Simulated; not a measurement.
The numbers below are computed, except where a source is named.
Q: Coulomb parameter of the 5f shell of the einsteinium ion Es3+ in the model configuration [Rn] 5f8.5 6d1.5, as a second difference U = [E(n + 0.5) + E(n - 0.5) - 2 E(n)] / (0.5)^2 with all orbitals relaxed. "Bare": the charge of the atom changes with n. "Screened": the 6d shell takes up the change at fixed total charge, which measures U(5f,5f) + U(6d,6d) - 2 U(5f,6d). Level of theory: Dirac Kohn-Sham, PBEsol, spin-unpolarised, spherical densities, finite nucleus; open shells are shared between the two j in proportion to 2j + 1; Fermi nuclear charge, rms radius 5.85 fm (estimated from 0.836 A^(1/3) + 0.57 fm) (a radial shooting solver on a logarithmic mesh with Libxc functionals). Estimate both.

A: U(bare) = 16.027 eV, U(screened by 6d) = 3.196 eV.

Cost: 5 timed runs behind this needed 0.2 s of wall time each, on one thread (processor not recorded).
